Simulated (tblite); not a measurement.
Species: C₅H₉BO.
Numbering: `[CH:1]#[C:2][B:3]([CH2:4][CH3:5])[O:6][CH3:7]` (hydrogens: H8 on C1; H9, H10 on C4; H11, H12, H13 on C5; H14, H15, H16 on C7)

Structure used (GFN2-xTB), in Å, numbered top down from 1:
```
atom  x, y, z in Å
C1     1.0002    2.5555    1.0239
C2     0.6167    1.5211    0.5428
B3     0.1253    0.2119   -0.0819
C4    -1.4094    0.0662   -0.5158
C5    -2.1960   -0.7908    0.4840
O6     0.9140   -0.8465   -0.2745
C7     2.2725   -0.9224    0.0688
H8     1.3202    3.4660    1.4436
H9    -1.8946    1.0405   -0.5964
H10   -1.4752   -0.4101   -1.4956
H11   -3.2335   -0.8941    0.1705
H12   -1.7572   -1.7831    0.5565
H13   -2.1800   -0.3359    1.4724
H14    2.4185   -1.7850    0.7237
H15    2.8572   -1.0681   -0.8430
H16    2.6138   -0.0162    0.5771
```

Computed values, GFN2-xTB/tblite, gas phase, harmonic and unscaled. This tight-binding method is rough: wavenumbers can miss measured ones by several per cent, in bad cases by 10 to 20. One conformer, not necessarily the lowest. The optimisation stopped once no atom felt more than 0.01 eV/Å.

Lowest wavenumbers of the output (negative numbers stand for imaginary wavenumbers):
```
mode    cm-1
  1     -31.8
  2      89.3
  3     113.1
  4     124.2
  5     182.8
  6     192.9
  7     251.6
  8     271.0
  9     358.4
 10     496.3
 11     568.7
 12     647.5
 13     676.5
 14     703.6
 15     774.9
```

Question: Is this structure a minimum?

Answer: Not by this Hessian. 1 mode is imaginary beyond 20i (32i cm⁻¹), so at this level the point lies at or near a first-order saddle. The curvature is small, so loose convergence or finite differences may be the whole cause.

Question: Which atoms move in the imaginary mode?

Answer: 32i: C5 (methyl carbon) 31 %, C1 (terminal alkyne carbon) 10 %. These are shares of the mass-weighted motion.

Question: What is the remedy?

Answer: Step along that mode in both directions, optimise again with tighter thresholds and repeat the frequencies. The zero-point energy of this point (80.9 kcal/mol) counts the 41 real modes alone, and thermal corrections from it aren't those of a minimum.

Cost: the GFN2-xTB harmonic vibrations run behind this (16 atoms in its input) needed 0.64 s (wall time) on one thread of Arm Neoverse N1, with a peak memory of 0.18 GiB. The host was shared, so the time is rough.
